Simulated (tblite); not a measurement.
C4H11B2F3Si.
Numbering: `[CH3:1][CH2:2][CH2:3][BH:4][BH:5][SiH2:6][C:7]([F:8])([F:9])[F:10]` (hydrogens: H11, H12, H13 on C1; H14, H15 on C2; H16, H17 on C3; H18 on B4; H19 on B5; H20, H21 on Si6)

Computed with GFN2-xTB (tblite), gas phase: L-BFGS steps from a force-field or distance-geometry start until the largest atomic force falls under 0.01 eV/Å.

Step 85: E = -885.2117 eV
```
atom  x, y, z in Å  |  force x, y, z in eV/Å
C1      3.3290    1.0083    0.0623   -0.021   0.005   0.000
C2      2.2822    0.1046   -0.5834    0.007   0.029  -0.002
C3      1.1145   -0.1732    0.3663   -0.017  -0.007   0.034
B4     -0.0065   -1.1552   -0.1642   -0.014  -0.046  -0.092
B5     -1.2917   -1.7289    0.6224    0.017   0.020  -0.014
Si6    -3.0586   -0.8848    0.4703    0.027   0.002   0.018
C7     -2.7996    0.9858   -0.0625   -0.026   0.036   0.005
F8     -3.9424    1.6755   -0.2510    0.051  -0.007   0.033
F9     -2.1059    1.0988   -1.2216   -0.002   0.000   0.077
F10    -2.0882    1.6846    0.8594   -0.026  -0.023  -0.089
H11     3.7590    0.5367    0.9451   -0.004  -0.016  -0.039
H12     4.1335    1.2320   -0.6361   -0.014  -0.032   0.018
H13     2.8764    1.9490    0.3713    0.000  -0.002  -0.019
H14     2.7406   -0.8425   -0.8800    0.041   0.051   0.036
H15     1.9053    0.5844   -1.4880   -0.010   0.007  -0.017
H16     1.5195   -0.5435    1.3118    0.006  -0.023   0.058
H17     0.6355    0.7769    0.6237    0.008   0.035  -0.011
H18     0.1223   -1.5037   -1.2846    0.002  -0.009   0.011
H19    -1.2566   -2.7434    1.2127   -0.049  -0.004   0.011
H20    -3.9289   -0.7095    1.6456    0.030   0.020   0.016
H21    -3.9482   -1.3350   -0.6106   -0.006  -0.033  -0.036
```

Step 86: E = -885.2132 eV
```
atom  x, y, z in Å  |  force x, y, z in eV/Å
C1      3.3144    1.0196    0.0632   -0.026  -0.003   0.007
C2      2.2770    0.1046   -0.5797   -0.022   0.002  -0.001
C3      1.1061   -0.1755    0.3664   -0.038  -0.019   0.031
B4     -0.0088   -1.1651   -0.1676    0.001  -0.039  -0.086
B5     -1.2964   -1.7440    0.6123    0.045   0.031   0.002
Si6    -3.0558   -0.8824    0.4698    0.008  -0.050   0.015
C7     -2.7756    0.9829   -0.0622   -0.019   0.044   0.003
F8     -3.9083    1.6919   -0.2341    0.023   0.004   0.025
F9     -2.0966    1.0841   -1.2303    0.009   0.003   0.046
F10    -2.0394    1.6702    0.8479   -0.016  -0.015  -0.063
H11     3.7460    0.5551    0.9479    0.008  -0.028  -0.008
H12     4.1190    1.2461   -0.6333   -0.010  -0.020   0.004
H13     2.8519    1.9560    0.3682    0.001   0.025  -0.018
H14     2.7420   -0.8425   -0.8648    0.051   0.044   0.025
H15     1.9025    0.5735   -1.4911   -0.018   0.008  -0.010
H16     1.5078   -0.5383    1.3166    0.004  -0.021   0.039
H17     0.6177    0.7718    0.6173    0.020   0.034  -0.020
H18     0.1247   -1.5119   -1.2881    0.004  -0.005   0.009
H19    -1.2608   -2.7602    1.2006   -0.063   0.006   0.001
H20    -3.9131   -0.6997    1.6533    0.028   0.023   0.019
H21    -3.9632   -1.3192   -0.6035    0.011  -0.025  -0.022
```

Step 87: E = -885.2145 eV
```
atom  x, y, z in Å  |  force x, y, z in eV/Å
C1      3.2978    1.0304    0.0641   -0.027  -0.004   0.009
C2      2.2702    0.1035   -0.5758   -0.033  -0.017   0.004
C3      1.0965   -0.1784    0.3676   -0.038  -0.023   0.017
B4     -0.0133   -1.1728   -0.1719    0.017  -0.020  -0.047
B5     -1.2993   -1.7585    0.6058    0.050   0.022   0.014
Si6    -3.0519   -0.8815    0.4710   -0.007  -0.066   0.008
C7     -2.7495    0.9797   -0.0619   -0.008   0.052   0.005
F8     -3.8711    1.7098   -0.2169    0.020   0.000   0.013
F9     -2.0843    1.0672   -1.2388   -0.002   0.007   0.023
F10    -1.9869    1.6556    0.8347   -0.020  -0.018  -0.038
H11     3.7323    0.5734    0.9506    0.008  -0.030   0.015
H12     4.1023    1.2594   -0.6312   -0.008  -0.008  -0.007
H13     2.8252    1.9631    0.3638    0.009   0.037  -0.016
H14     2.7444   -0.8426   -0.8484    0.046   0.037   0.013
H15     1.8979    0.5612   -1.4941   -0.022   0.002   0.006
H16     1.4958   -0.5348    1.3222   -0.006  -0.013   0.012
H17     0.6022    0.7682    0.6113    0.025   0.019  -0.022
H18     0.1199   -1.5107   -1.2938    0.011  -0.008  -0.014
H19    -1.2655   -2.7782    1.1895   -0.069   0.024  -0.011
H20    -3.9001   -0.6901    1.6595    0.025   0.024   0.021
H21    -3.9715   -1.3069   -0.5984    0.027  -0.016  -0.005
```

Step 88: E = -885.2151 eV
```
atom  x, y, z in Å  |  force x, y, z in eV/Å
C1      3.2919    1.0332    0.0649   -0.007  -0.003   0.012
C2      2.2675    0.1035   -0.5733   -0.046  -0.032   0.010
C3      1.0917   -0.1805    0.3682   -0.019  -0.021  -0.011
B4     -0.0135   -1.1782   -0.1787    0.029   0.010  -0.006
B5     -1.2984   -1.7611    0.6014    0.039   0.017   0.016
Si6    -3.0493   -0.8808    0.4711   -0.019  -0.061  -0.003
C7     -2.7448    0.9798   -0.0612   -0.005  -0.040  -0.002
F8     -3.8608    1.7138   -0.2110   -0.095   0.050  -0.003
F9     -2.0841    1.0652   -1.2387    0.036  -0.005  -0.078
F10    -1.9768    1.6522    0.8275    0.061   0.041   0.084
H11     3.7304    0.5767    0.9492    0.006  -0.030   0.035
H12     4.0948    1.2631   -0.6315   -0.002   0.003  -0.016
H13     2.8173    1.9637    0.3647    0.003   0.064  -0.004
H14     2.7474   -0.8406   -0.8395    0.041   0.005  -0.005
H15     1.8981    0.5568   -1.4950   -0.033  -0.002   0.014
H16     1.4895   -0.5364    1.3244   -0.016  -0.005  -0.012
H17     0.5960    0.7663    0.6091    0.022   0.005  -0.020
H18     0.1239   -1.5138   -1.2994    0.019  -0.013  -0.035
H19    -1.2653   -2.7775    1.1902   -0.067   0.015  -0.007
H20    -3.8910   -0.6867    1.6636    0.019   0.020   0.022
H21    -3.9734   -1.3017   -0.5972    0.034  -0.016   0.009
```

Problem. Estimate the geometry and energy of step 89. (The exact step hangs on the optimiser's Hessian estimate; all steps are aligned on step 88, rigid shifts and turns removed.)

Solution. E = -885.2158 eV, largest force 0.064 eV/Å
```
atom  x, y, z in Å  |  force x, y, z in eV/Å
C1      3.2749    1.0430    0.0670   -0.011   0.005   0.007
C2      2.2607    0.1001   -0.5703   -0.011  -0.019   0.011
C3      1.0824   -0.1843    0.3680    0.003  -0.011  -0.016
B4     -0.0187   -1.1839   -0.1826    0.027   0.012   0.020
B5     -1.2989   -1.7736    0.5992    0.011   0.009   0.010
Si6    -3.0455   -0.8823    0.4742   -0.011  -0.017  -0.003
C7     -2.7191    0.9770   -0.0611    0.009   0.011   0.002
F8     -3.8256    1.7323   -0.1949   -0.005  -0.003  -0.008
F9     -2.0707    1.0480   -1.2481   -0.022   0.005  -0.025
F10    -1.9244    1.6388    0.8159   -0.003  -0.006   0.034
H11     3.7175    0.5933    0.9533   -0.011  -0.015   0.026
H12     4.0773    1.2787   -0.6287   -0.013   0.001  -0.013
H13     2.7893    1.9706    0.3617    0.021   0.037  -0.005
H14     2.7520   -0.8416   -0.8252    0.020   0.013  -0.008
H15     1.8935    0.5438   -1.4983   -0.026  -0.014   0.034
H16     1.4784   -0.5341    1.3276   -0.028   0.001  -0.026
H17     0.5837    0.7635    0.6011    0.025  -0.016  -0.018
H18     0.1135   -1.5081   -1.3064    0.024  -0.016  -0.050
H19    -1.2708   -2.7946    1.1803   -0.060   0.020  -0.007
H20    -3.8823   -0.6766    1.6687    0.023   0.015   0.015
H21    -3.9765   -1.2929   -0.5927    0.040  -0.012   0.017
```

The energy changes by -0.0007 eV. The first-order estimate −F·Δx gives -0.0015 eV and the mean of the old and new forces, exact on a quadratic surface, -0.0006 eV. The step makes an angle of 87° with the force vector and moves no atom by more than 0.055 Å.

The cost below is that of the whole relaxation. Time: 2.1 s of wall time. Hardware: one thread, Arm Neoverse N1 (aarch64), shared host with 64 logical CPUs at a one-minute load of 61.
